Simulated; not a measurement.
Question: Charge is removed step by step from the 5s down level of neutral indium, starting from [Kr] 4d10 5s(up 1, down 1) 5p1. Calculated with a radial shooting solver on a logarithmic mesh with Libxc functionals: scalar-relativistic Kohn-Sham, LDA (Slater exchange, Perdew-Wang correlation), spin-polarised, spherical densities, point nucleus; open shells are filled with parallel spins first (spin-orbit coupling, left out, can overturn this in heavy ions). At the starting occupation the eigenvalue is -8.196 eV. Estimate the energy to remove one whole electron from this level, the eigenvalue at the end, and how far E(n) bends from a straight line.

Answer: Delta-SCF 11.704 eV; final eigenvalue -15.352 eV; the deviation from the straight line is -0.899 eV at 0.5 electron removed, the largest on the grid computed. Slater's transition state (half an electron removed) gives 11.671 eV. Integrating minus the eigenvalue over the occupation (Janak's theorem) gives 11.706 eV. In this scalar-relativistic scheme the density is built from large components alone, so the theorem holds only approximately. The mean slope of the eigenvalue, de/dn, is 7.16 eV per electron.

Run times: 9 timed runs behind this needed 0.25 to 0.27 s of wall time each (median 0.27 s), on one thread (processor not recorded).
